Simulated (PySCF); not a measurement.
# Simulated absorption spectrum

Species: C₃H₁₂OSi₂.
SMILES with atom numbers: `[CH3:1][CH2:2][CH2:3][SiH2:4][SiH2:5][OH:6]` (hydrogens: H7, H8, H9 on C1; H10, H11 on C2; H12, H13 on C3; H14, H15 on Si4; H16, H17 on Si5; H18 on O6)

Level of theory: TDDFT CAM-B3LYP/def2-SVPD, vertical, gas phase, core orbitals frozen in the response (PySCF 2.14.0, density-fitted response routines). One conformer (not necessarily the lowest) at the GFN2-xTB geometry, without solvent, vibrations or thermal averaging. Torsions of this conformer, `[CH3:1][CH2:2][CH2:3][SiH2:4][SiH2:5][OH:6]`: C1–C2–C3–Si4 60°, C2–C3–Si4–Si5 -89°, C3–Si4–Si5–O6 -170°, H–O6–Si5–Si4 -59°.

Each state is given a Gaussian of 0.4 eV full width at half maximum, with ε(max) = 2.175×10⁸ f / Δν̃ (Δν̃ the width in cm⁻¹). The width is an assumption, not a result. The curve ends short of the highest state used, and states not computed would add to its high-energy end.

```
E (eV)  ε (L mol⁻¹ cm⁻¹)
  5.43                 2
  5.48                 6
  5.52                12
  5.57                28
  5.61                51
  5.66               101
  5.70               164
  5.75               279
  5.80               434
  5.84               581
  5.89               775
  5.93               917
  5.98              1046
  6.02              1092
  6.07              1066
  6.11               982
  6.16               820
  6.21               628
  6.25               477
  6.30               312
  6.34               209
  6.39               118
  6.43                70
  6.48                36
  6.52                24
  6.57                24
  6.62                44
  6.66                78
  6.71               159
  6.75               265
  6.80               468
  6.84               696
  6.89              1068
  6.93              1423
  6.98              1908
  7.03              2387
  7.07              2730
  7.12              3083
  7.16              3306
  7.21              3543
  7.25              3738
  7.30              4036
  7.34              4333
  7.39              4762
```

Problem. Locate the maxima and give the states behind the curve.

Solution. 206 nm (6.03 eV), ε about 1100, made up of S1 (100%) (ε in L mol⁻¹ cm⁻¹; maxima over ε = 5, shares over 10%). At its high-energy end, 7.39 eV, the curve is still rising (ε about 4800, from S3, S4 and S5). The states used: S1 6.03 eV (f 0.016); S2 7.08 eV (f 0.023); S3 7.20 eV (f 0.020); S4 7.41 eV (f 0.0075); S5 7.52 eV (f 0.063); S6 7.86 eV (f 0.051); S7 7.93 eV (f 0.088); S8 7.99 eV (f 0.083).

Problem. Coming from long wavelengths, where does ε first pass 100 L mol⁻¹ cm⁻¹?

Solution. At about 219 nm (5.66 eV), 0.37 eV below S1.

Problem. What would ε be at 6.03 eV, the highest of these maxima, with half the width (0.2 eV)?

Solution. About 2190 L mol⁻¹ cm⁻¹ against 1090, a factor of about 2.00; a lone state at its own centre would give exactly 2.

Problem. On this curve, what absorbance would a 10⁻³ mol/L sample give at 222 nm over a 1 cm path?

Solution. 222 nm is 5.585 eV, where ε is about 35 L mol⁻¹ cm⁻¹, so A = ε c l ≈ 0.035 (Beer–Lambert, with the gas-phase spectrum and the assumed width).

Without π bonds the low states are Rydberg-like; a valence basis with one diffuse set may place them up to an eV too high.

Timing: the TDDFT CAM-B3LYP/def2-SVPD run behind this (18 atoms in its input) took 1.8 min of wall time on one thread of Arm Neoverse N1, with a peak memory of 0.97 GiB. The host was shared with other jobs.
